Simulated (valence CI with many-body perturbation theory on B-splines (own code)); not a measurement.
**E1 line list for Mc CII**

Calculated by configuration interaction combined with many-body perturbation theory (CI+MBPT): four valence electrons over a frozen Dirac-Fock core [Ne], a basis of 11 s, 11 p, 10 d, 8 f, 5 g, 2 h functions for each j, with the one-electron correlation potential Σ1, the two-electron term Σ2, the three-electron term Σ3, Breit, model QED; selected CI, second order for the rest, scaled by the run's own slope (own B-spline code, finite nucleus).

The last digits are not significant, and no measured levels were compared; by estimate large intervals hold to a few tenths of a per cent, small ones and those within an open d or f shell to about a per cent. Among the levels kept, up to 1100 cm⁻¹ of a level comes from second order outside the variational space, and about a tenth of that is noise between levels of different J, which matters for small intervals. The start configuration was taken from a lighter ion of the sequence.

Lines 1 to 50 of 556 in falling wavelength, among levels below 12066 eV, chosen from the strongest by gf and those to the six lowest levels. Wavelengths and rates use the calculated energies. Electric multipoles are in the length gauge, E1 and E2 with the static RPA response of the core. Weak lines are less certain than strong ones. Lines between different terms over intervals too small for the method are left out, as are lines whose strength nearly cancels. The highest levels of a list are the least certain.

Levels are named by their leading jj configuration (3d3/2^4 stands for four electrons in 3d with j = 3/2), which in mixed levels can hold well under half, so a name can repeat and another be missing. Letters in brackets count levels of one name in rising energy.

```tsv
λ vac (nm)	Upper	Lower	A (s⁻¹)	S (a.u.) with core polarisation	S without
6.015	(3s^2 3p1/2 4f7/2) J=3	(3s^2 3p1/2 4d5/2) J=2	7.45e+10	5.60e-02	5.61e-02
5.808	(3s^2 3p1/2 4f7/2) J=4	(3s^2 3p1/2 4d5/2) J=3	1.02e+11	8.85e-02	8.85e-02
4.011	(3s 3p1/2 3p3/2 3d5/2) J=5	(3s^2 3p3/2 3d5/2) J=4	4.54e+10	1.59e-02	1.61e-02
3.989	(3s 3p1/2 3d5/2^2) J=5	(3s^2 3d5/2^2) J=4	5.67e+10	1.96e-02	1.98e-02
3.865	(3s 3p1/2^2 3p3/2) J=2	(3s^2 3p1/2 3p3/2) J=2	3.25e+10	4.62e-03	4.68e-03
3.767	(3s 3p1/2^2 4d5/2) J=3	(3s^2 3p1/2 4d5/2) J=2	1.84e+11	3.39e-02	3.41e-02
3.718	(3s 3p1/2^2 3p3/2) J=2	(3s^2 3p1/2 3p3/2) J=1	4.40e+10	5.59e-03	5.65e-03
3.605	(3s 3p1/2^2 3d3/2) J=1	(3s^2 3p1/2 3d3/2) J=2	8.55e+10	5.93e-03	6.00e-03
3.552	(3p1/2^2 3d5/2^2) J=4	(3s 3p1/2 3d5/2^2) J=3 [b]	8.88e+10	1.77e-02	1.79e-02
3.528	(3p1/2^2 3d5/2^2) J=4	(3s 3p1/2 3d5/2^2) J=4 [b]	7.68e+10	1.50e-02	1.52e-02
3.475	(3s 3p1/2^2 3d3/2) J=1	(3s 3p1/2^2 3p3/2) J=1	3.87e+10	2.40e-03	2.42e-03
3.472	(3s^2 3p1/2 4f5/2) J=3	(3s^2 3p1/2 4d3/2) J=2	4.37e+11	6.32e-02	6.33e-02
3.458	(3s 3p1/2^2 3d3/2) J=2	(3s^2 3p1/2 3d3/2) J=2	7.44e+10	7.59e-03	7.68e-03
3.449	(3s 3p1/2^2 3p3/2) J=1	(3s^2 3p1/2 3p3/2) J=2	9.79e+10	5.95e-03	6.02e-03
3.374	(3s^2 3p1/2 4f5/2) J=2	(3s^2 3p1/2 4d3/2) J=1	5.04e+11	4.78e-02	4.79e-02
3.338	(3s 3p1/2^2 3d3/2) J=2	(3s 3p1/2^2 3p3/2) J=1	2.59e+10	2.38e-03	2.40e-03
3.332	(3s 3p1/2^2 3p3/2) J=1	(3s^2 3p1/2 3p3/2) J=1	4.06e+10	2.22e-03	2.25e-03
3.329	(3s^2 3p1/2 3d3/2) J=2	(3s^2 3p1/2 3p3/2) J=2	3.21e+10	2.92e-03	2.95e-03
3.291	(3p1/2^2 3d5/2^2) J=2	(3s 3p1/2 3d5/2^2) J=3 [a]	1.65e+11	1.45e-02	1.47e-02
3.275	(3p1/2 3p3/2^2 3d3/2) J=3 [b]	(3s 3p3/2^2 3d3/2) J=4	1.30e+11	1.57e-02	1.59e-02
3.263	(3p1/2 3p3/2 3d3/2^2) J=3 [b]	(3s 3p3/2 3d3/2^2) J=4	1.08e+11	1.29e-02	1.31e-02
3.260	(3p1/2^2 3p3/2 3d5/2) J=2	(3s 3p1/2 3p3/2 3d5/2) J=3 [b]	1.36e+11	1.17e-02	1.18e-02
3.246	(3p1/2^2 3d3/2^2) J=2	(3s 3p1/2 3d3/2^2) J=3	1.62e+11	1.37e-02	1.39e-02
3.238	(3p1/2^2 3p3/2 3d5/2) J=4	(3s 3p1/2 3p3/2 3d5/2) J=5	8.64e+10	1.30e-02	1.32e-02
3.237	(3p1/2^2 3p3/2^2) J=2	(3s 3p1/2 3p3/2^2) J=3	1.65e+11	1.38e-02	1.40e-02
3.232	(3p1/2^2 3d5/2^2) J=4	(3s 3p1/2 3d5/2^2) J=5	1.54e+11	2.32e-02	2.34e-02
3.230	(3s 3p1/2 3d3/2^2) J=3	(3s 3p1/2 3p3/2 3d3/2) J=4	1.30e+11	1.51e-02	1.53e-02
3.221	(3p1/2^2 3d3/2 3d5/2) J=4	(3s 3p1/2 3d3/2 3d5/2) J=5	1.56e+11	2.31e-02	2.34e-02
3.166	(3p1/2^2 3d3/2 3d5/2) J=3	(3s 3p1/2 3d3/2 3d5/2) J=4 [a]	1.51e+11	1.66e-02	1.68e-02
3.135	(3s 3p1/2^2 3d3/2) J=1	(3s 3p1/2^2 3p3/2) J=2	1.73e+10	7.91e-04	7.98e-04
3.023	(3s 3p1/2^2 3d3/2) J=2	(3s 3p1/2^2 3p3/2) J=2	2.20e+10	1.50e-03	1.51e-03
2.990	(3s 3p1/2^2 4d5/2) J=2	(3s 3p1/2^2 4p3/2) J=1	1.04e+12	6.83e-02	6.84e-02
2.962	(3s^2 3p1/2 4d5/2) J=3	(3s^2 3p1/2 4p3/2) J=2	1.15e+12	1.03e-01	1.03e-01
2.934	(3s^2 3p1/2 4d5/2) J=2	(3s^2 3p1/2 4p3/2) J=2	1.64e+11	1.02e-02	1.03e-02
2.928	(3s^2 3p1/2 4d5/2) J=2	(3s^2 3p1/2 4p3/2) J=1	1.18e+12	7.32e-02	7.33e-02
2.919	(3s 3p1/2^2 4d5/2) J=3	(3s 3p1/2^2 4p3/2) J=2	9.82e+11	8.44e-02	8.45e-02
2.641	(3s^2 3p1/2 3d3/2) J=1	(3s^2 3p1/2 3p3/2) J=2	2.05e+10	5.60e-04	5.67e-04
2.572	(3s^2 3p1/2 3d3/2) J=1	(3s^2 3p1/2 3p3/2) J=1	5.48e+09	1.38e-04	1.39e-04
1.343	(3p1/2^2 3d5/2^2) J=4	(3s 3p1/2 3d3/2 3d5/2) J=3 [d]	4.52e+11	4.87e-03	4.90e-03
1.328	(3s 3p1/2 3d5/2^2) J=4 [b]	(3s^2 3d3/2 3d5/2) J=3	8.93e+11	9.29e-03	9.35e-03
1.306	(3s 3p1/2 3d3/2 3d5/2) J=3 [d]	(3s^2 3d3/2^2) J=2	1.04e+12	7.97e-03	8.03e-03
1.295	(3p1/2^2 3d5/2^2) J=4	(3s 3p1/2 3d3/2 3d5/2) J=3 [c]	5.83e+11	5.63e-03	5.66e-03
1.258	(3s 3p1/2 3d5/2^2) J=3 [b]	(3s 3p1/2 3p3/2 3d5/2) J=2 [d]	2.39e+12	1.64e-02	1.66e-02
1.257	(3s 3p1/2^2 3d5/2) J=3	(3s^2 3p1/2 3d3/2) J=2	5.97e+10	4.09e-04	4.12e-04
1.248	(3s 3p1/2 3d3/2 3d5/2) J=4 [b]	(3s 3p1/2 3p3/2 3d3/2) J=3 [c]	8.65e+11	7.47e-03	7.53e-03
1.243	(3s 3p1/2 3d5/2^2) J=3 [a]	(3s 3p1/2 3p3/2 3d5/2) J=2 [c]	7.84e+11	5.20e-03	5.24e-03
1.241	(3s 3p1/2 3d5/2^2) J=5	(3s 3p1/2 3p3/2 3d5/2) J=4 [c]	2.02e+12	2.09e-02	2.11e-02
1.238	(3s 3p1/2 3d5/2^2) J=4 [b]	(3s 3p1/2 3p3/2 3d5/2) J=3 [d]	3.11e+12	2.62e-02	2.64e-02
1.238	(3s 3p1/2 3d3/2 3d5/2) J=3 [b]	(3s 3p1/2 3p3/2 3d3/2) J=3 [b]	7.65e+11	5.01e-03	5.05e-03
1.235	(3s 3p1/2 3d5/2^2) J=3 [b]	(3s 3p1/2 3p3/2 3d5/2) J=3 [d]	1.21e+12	7.91e-03	7.97e-03
```

The run behind this needed 3.9 min of wall time on one thread of Arm Neoverse N1. The host was shared with other jobs, which can slow a run.
